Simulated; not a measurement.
**Nudged elastic band run: CH4AlBrCl2**

Input file:

```yaml
crystal:
  periodic: [false, false, false]
  atoms:
    - { symbol: Al, position_ang: [0.027378, -0.028049, 0.091967] }
    - { symbol: Cl, position_ang: [-0.015091, 0.272883, 2.260259] }
    - { symbol: Cl, position_ang: [1.852875, 0.582235, -0.798963] }
    - { symbol: C, position_ang: [-1.657017, -0.071441, -0.873864] }
    - { symbol: H, position_ang: [-2.433086, -0.636616, -0.318884] }
    - { symbol: H, position_ang: [-2.033641, 0.963014, -1.025131] }
    - { symbol: H, position_ang: [-1.532766, -0.532145, -1.87536] }
    - { symbol: Br, position_ang: [0.476944, -2.671415, 0.652431] }
    - { symbol: H, position_ang: [0.352505, -1.809966, 1.853647] }
basis:
  gaussian: { orbitals: def2-SVP }
hamiltonian:
  xc: pbe
  dispersion: d4
neb:
  order_check: false
  images: 7
  f_tol: 0.03
  max_iterations: 60
  final_atoms:
    - { symbol: Al, position_ang: [0.11624491, -0.46313414, -0.17563877] }
    - { symbol: Cl, position_ang: [-0.07264856, 0.04247015, 2.30822716] }
    - { symbol: Cl, position_ang: [1.84572399, 0.61404287, -0.76680188] }
    - { symbol: C, position_ang: [-1.6536013, -0.10019949, -0.89131376] }
    - { symbol: H, position_ang: [-2.43974104, -0.66048614, -0.34721708] }
    - { symbol: H, position_ang: [-1.89120681, 0.98140281, -0.83748436] }
    - { symbol: H, position_ang: [-1.69968506, -0.40002688, -1.95841346] }
    - { symbol: Br, position_ang: [0.5886945, -2.67388166, 0.50680915] }
    - { symbol: H, position_ang: [0.24432038, -1.27168754, 2.12793501] }
  initial_path:
    images:
      - { positions_ang: [[0.027378, -0.028049, 0.091967], [-0.015091, 0.272883, 2.260259], [1.852875, 0.582235, -0.798963], [-1.657017, -0.071441, -0.873864], [-2.433086, -0.636616, -0.318884], [-2.033641, 0.963014, -1.025131], [-1.532766, -0.532145, -1.87536], [0.476944, -2.671415, 0.652431], [0.352505, -1.809966, 1.853647]] }
      - { positions_ang: [[0.01835011, -0.01834236, 0.0695315], [-0.01096446, 0.20107572, 2.34071493], [1.86907826, 0.45164843, -0.87920636], [-1.67232813, -0.05693658, -0.89948301], [-2.38957689, -0.71671826, -0.4277103], [-2.10986315, 0.93504059, -0.93386422], [-1.53004841, -0.38611455, -1.92322894], [0.51123115, -2.62692171, 0.69680699], [0.35222252, -1.71423128, 1.92254141]] }
      - { positions_ang: [[0.00932222, -0.00863572, 0.047096], [-0.00683793, 0.12926844, 2.42117085], [1.88528153, 0.32106186, -0.95944972], [-1.68763925, -0.04243215, -0.92510202], [-2.34606777, -0.79682052, -0.5365366], [-2.18608531, 0.90706718, -0.84259745], [-1.52733083, -0.2400841, -1.97109787], [0.54551831, -2.58242843, 0.74118298], [0.35194003, -1.61849655, 1.99143582]] }
      - { positions_ang: [[0.00029433, 0.00107092, 0.0246605], [-0.00271139, 0.05746116, 2.50162678], [1.90148479, 0.19047529, -1.03969308], [-1.70295038, -0.02792773, -0.95072102], [-2.30255866, -0.87692278, -0.64536289], [-2.26230746, 0.87909377, -0.75133067], [-1.52461324, -0.09405365, -2.01896681], [0.57980546, -2.53793514, 0.78555897], [0.35165755, -1.52276183, 2.06033023]] }
      - { positions_ang: [[-0.00873356, 0.01077756, 0.002225], [0.00141514, -0.01434612, 2.58208271], [1.91768806, 0.05988871, -1.11993644], [-1.71826151, -0.01342331, -0.97634003], [-2.25904954, -0.95702505, -0.75418919], [-2.33852962, 0.85112037, -0.66006389], [-1.52189565, 0.0519768, -2.06683574], [0.61409262, -2.49344186, 0.82993496], [0.35137507, -1.4270271, 2.12922464]] }
      - { positions_ang: [[0.02251106, -0.10770037, -0.04224095], [-0.01710078, -0.00014205, 2.51361882], [1.89969704, 0.19842725, -1.0316528], [-1.70209646, -0.03511736, -0.95508346], [-2.30422242, -0.88289032, -0.65244617], [-2.22669892, 0.88369098, -0.70441901], [-1.566343, -0.06102412, -2.03973017], [0.60774309, -2.53855181, 0.74915351], [0.32461139, -1.38819221, 2.12890223]] }
      - { positions_ang: [[0.05375567, -0.22617829, -0.08670689], [-0.03561671, 0.01406202, 2.44515493], [1.88170602, 0.33696579, -0.94336916], [-1.68593141, -0.0568114, -0.9338269], [-2.34939529, -0.80875559, -0.55070314], [-2.11486821, 0.91626159, -0.74877413], [-1.61079036, -0.17402504, -2.0126246], [0.60139356, -2.58366176, 0.66837205], [0.29784772, -1.34935732, 2.12857982]] }
      - { positions_ang: [[0.08500029, -0.34465621, -0.13117283], [-0.05413264, 0.02826609, 2.37669104], [1.863715, 0.47550433, -0.85508552], [-1.66976635, -0.07850545, -0.91257033], [-2.39456817, -0.73462086, -0.44896011], [-2.00303751, 0.9488322, -0.79312924], [-1.65523771, -0.28702596, -1.98551903], [0.59504403, -2.62877171, 0.5875906], [0.27108405, -1.31052243, 2.12825742]] }
      - { positions_ang: [[0.11624491, -0.46313414, -0.17563877], [-0.07264856, 0.04247015, 2.30822716], [1.84572399, 0.61404287, -0.76680188], [-1.6536013, -0.10019949, -0.89131376], [-2.43974104, -0.66048614, -0.34721708], [-1.89120681, 0.98140281, -0.83748436], [-1.69968506, -0.40002688, -1.95841346], [0.5886945, -2.67388166, 0.50680915], [0.24432038, -1.27168754, 2.12793501]] }
```

Run as:

```bash
$ dft run input.yaml --threads 4 --pin off --max-ram 5120MiB --backend cpu --events-out ev --progress --plain --runs-dir out
```

Output, in part (warnings, iteration lines, the closing report on the highest movable image, with atoms numbered from 0):

```
NEB end point (image 0): max|allowed force component| = 2.093e-2 eV/Å (the criterion of neb.relax_end_points is 1.000e-2)
NEB end point (image 8): max|allowed force component| = 2.606e-2 eV/Å (the criterion of neb.relax_end_points is 1.000e-2)
NEB iter   1: max|band force component| = 1.897e0 eV/Å  barrier→ = 0.8794 eV  barrier← = 0.8984 eV  Δτ_max = 0.2000 Å  (240 SCF iters)
NEB iter   2: max|band force component| = 5.782e-1 eV/Å  barrier→ = 0.2320 eV  barrier← = 0.2510 eV  Δτ_max = 0.2000 Å  (202 SCF iters)
NEB iter   3: max|band force component| = 7.023e-1 eV/Å  barrier→ = 0.1015 eV  barrier← = 0.1205 eV  Δτ_max = 0.0984 Å  (191 SCF iters)
NEB iter   4: max|band force component| = 2.049e-1 eV/Å  barrier→ = 0.0465 eV  barrier← = 0.0655 eV  CI = image 4  Δτ_max = 0.0833 Å  (183 SCF iters)
NEB iter   5: max|band force component| = 1.501e-1 eV/Å  barrier→ = 0.0354 eV  barrier← = 0.0543 eV  CI = image 4  Δτ_max = 0.0933 Å  (185 SCF iters)
NEB iter   6: max|band force component| = 6.729e-2 eV/Å  barrier→ = 0.0310 eV  barrier← = 0.0500 eV  CI = image 4  Δτ_max = 0.0989 Å  (185 SCF iters)
NEB iter   7: max|band force component| = 9.732e-2 eV/Å  barrier→ = 0.0289 eV  barrier← = 0.0479 eV  CI = image 4  Δτ_max = 0.0495 Å  (185 SCF iters)
NEB iter   8: max|band force component| = 1.159e-1 eV/Å  barrier→ = 0.0290 eV  barrier← = 0.0480 eV  CI = image 4  Δτ_max = 0.0248 Å  (184 SCF iters)
NEB iter   9: max|band force component| = 5.760e-2 eV/Å  barrier→ = 0.0287 eV  barrier← = 0.0477 eV  CI = image 4  Δτ_max = 0.0495 Å  (186 SCF iters)
NEB iter  10: max|band force component| = 8.017e-2 eV/Å  barrier→ = 0.0287 eV  barrier← = 0.0477 eV  CI = image 4  Δτ_max = 0.0248 Å  (186 SCF iters)
NEB iter  11: max|band force component| = 3.036e-2 eV/Å  barrier→ = 0.0286 eV  barrier← = 0.0476 eV  CI = image 4  Δτ_max = 0.0343 Å  (188 SCF iters)
NEB iter  12: max|band force component| = 3.280e-2 eV/Å  barrier→ = 0.0285 eV  barrier← = 0.0475 eV  CI = image 4  Δτ_max = 0.0059 Å  (188 SCF iters)
NEB iter  13: max|band force component| = 2.512e-2 eV/Å  barrier→ = 0.0285 eV  barrier← = 0.0475 eV  CI = image 4  Δτ_max = 0.0000 Å  (334 SCF iters)
Total energy: -102750.12010655 eV, -3775.9972673827 hartree
Atom 0 at     0.066132    -0.235760    -0.000874 Å, force     0.000410    -0.000901    -0.000769 eV/Å
Atom 1 at    -0.026583     0.061785     2.280910 Å, force    -0.000015    -0.001671    -0.000042 eV/Å
Atom 2 at     1.863225     0.598566    -0.753880 Å, force    -0.000185    -0.000133     0.000113 eV/Å
Atom 3 at    -1.657344    -0.081322    -0.880593 Å, force    -0.002934    -0.001069     0.002745 eV/Å
Atom 4 at    -2.445087    -0.641823    -0.338070 Å, force     0.001898     0.000868    -0.001017 eV/Å
Atom 5 at    -1.968890     0.982328    -0.940587 Å, force     0.000515     0.000608    -0.000844 eV/Å
Atom 6 at    -1.602497    -0.474997    -1.916501 Å, force     0.000569    -0.000273    -0.000315 eV/Å
Atom 7 at     0.518608    -2.633351     0.652302 Å, force    -0.000048     0.000522    -0.001103 eV/Å
Atom 8 at     0.290538    -1.506928     1.863397 Å, force    -0.000210     0.002047     0.001232 eV/Å
Dipole moment:    -0.319054    -0.184298     0.070891 e Å
```

It converged. A vibrational analysis at the climbing image gives one clearly imaginary mode, 189i cm⁻¹: a first-order saddle point. The orbitals stay closed-shell, which can raise the energy where a bond breaks towards radicals; this wasn't checked here.

Final band (atoms are numbered from 1 in the order of the input):

```
image  path coordinate (Å)  energy (eV)  Br8–H9 (Å)  Cl2–H9 (Å)
    0                 0.00        0.000        1.48        2.15
    1                 0.12        0.002        1.50        2.05
    2                 0.25        0.011        1.53        1.92
    3                 0.37        0.022        1.59        1.79
    4                 0.49        0.029        1.67        1.65
    5                 0.64        0.018        1.80        1.52
    6                 0.78       -0.003        1.94        1.43
    7                 0.93       -0.016        2.08        1.38
    8                 1.07       -0.019        2.17        1.36
```

Time of the run: 2.2 min on 4 threads of Arm Neoverse V1 (shared host), peak memory 0.19 GiB.
